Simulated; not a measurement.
Reactions of C₂H₆BFS (`CB(S)CF`).

Computed with an electronic-structure code on PBE0-D4/def2-TZVP structures; ΔE is electronic, products minus reactants. CCSD(T)/CBS is the MP2 limit (def2-TZVPP, def2-QZVPP) plus CCSD(T) − MP2 in def2-TZVPP, frozen cores. This one scheme is used for every species. Functionals use def2-TZVPP. B3LYP here is the variant with VWN-RPA as its local correlation; programs differ in this. def2 core potentials past Kr. For Br, I outer-core shells are correlated without core-valence functions, which leaves a few kJ/mol of doubt a bond. Scalar relativity is left out up to krypton. Each species was taken in one conformer, which may not be the lowest.

```csv
reaction,CCSD(T)/CBS(def2) (kJ/mol)
`CB(S)CF` + H₂ → `CB(C)S` + H–F,-124
`CB(S)CF` + `N[SiH2]I` → `CB(N)S` + `FC[SiH2]I`,-28
`CB(S)CF` + HBr → `CB(S)Br` + `CF`,-81
`CB(S)CF` + H₂S → `CB(S)S` + `CF`,-73
`CB(S)CF` + HCl → `CB(Cl)CF` + H₂S,?
`CB(S)CF` + `CSCO` → `CBCF` + `CSC(O)S`,148
`CB(S)CF` + `[SiH3]S` → `CB(S)S` + `FC[SiH3]`,?
`CB(S)CF` → `BCSCF`,?
`CB(S)CF` + H₂ → `CBS` + `CF`,-21
`CB(S)CF` + HCl → `CB(S)CCl` + H–F,-41
```

Task: Fill in the missing values. (An estimate is asked.)

Result: Computed: `CB(S)CF` + HCl → `CB(Cl)CF` + H₂S: -10.3 kJ/mol; `CB(S)CF` + `[SiH3]S` → `CB(S)S` + `FC[SiH3]`: +4.5 kJ/mol; `CB(S)CF` → `BCSCF`: +185.4 kJ/mol.

Largest T1 diagnostic: 0.013, for `CB(S)S`.

Wall times of runs on species here (2 to 11 atoms): PBE0-D4/def2-TZVPP single point (22 runs), 0.05 to 10 s each on 2 to 4 threads; PBE0-D4/def2-TZVP vibrational analysis (16 runs), 0.15 s to 2.7 min each on 2 to 4 threads, plus one NVIDIA H100 GPU for one of the runs. They ran on various AMD EPYC, Arm Neoverse and Intel Xeon processors (where recorded). Some hosts and some GPUs were shared, and the program was a development build.
